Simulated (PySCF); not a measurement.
C$_{2}$H$_{3}$BClNO$_{2}$ (SMILES COB(Cl)N=C=O), singlet, geometry from GFN2-xTB; PBE0/6-31G (PySCF).

This input is right and runs as meant.

PySCF was given this input:
```python
from pyscf import gto, scf, dft

mol = gto.Mole()
mol.atom = '''
    B    -0.277894   -0.452757   -0.034767
    Cl   -0.759505   -1.039558    1.521672
    N     0.474313    0.751684   -0.125159
    C     1.033410    1.707828    0.315866
    O     1.600274    2.660625    0.625402
    O    -0.638822   -1.165212   -1.091043
    C    -0.345737   -0.858788   -2.438530
    H     0.236827   -1.681994   -2.855120
    H    -1.289551   -0.774124   -2.979315
    H     0.215934    0.073063   -2.522938
'''
mol.basis = '6-31g'
mol.charge = 0
mol.spin = 0
mol.verbose = 4
mol.build()

mf = dft.RKS(mol)
mf.xc = 'pbe0'
mf.kernel()
```

It converges to -767.74557 Eh.

Edit:
```diff
 mf = dft.RKS(mol)
-mf.xc = 'pbe0'
+mf = mf.define_xc_('0.25*HF + 0.75*PBE, PBE', xctype='GGA')
 mf.kernel()
```

### Question
What happens when this is run?

### Answer
The hybrid was given through define_xc_ with an HF term. The run ends without an error, but the exact-exchange term is dropped: -751.32957 Eh against -767.74557 Eh for the correct input.

Edit:
```diff
 mf = dft.RKS(mol)
-mf.xc = 'pbe0'
+mf.xc = '0.25*HF + 0.75*PBE + PBE'
 mf.kernel()
```

### Question
What happens when this is run?

### Answer
The text has no comma between exchange and correlation. The run ends without an error, but with the wrong result: -836.37755 Eh against -767.74557 Eh for the correct input (-68.63 Eh). Signs: functional in use 0.25*HF + 0.75*PBE + PBE in place of pbe0.
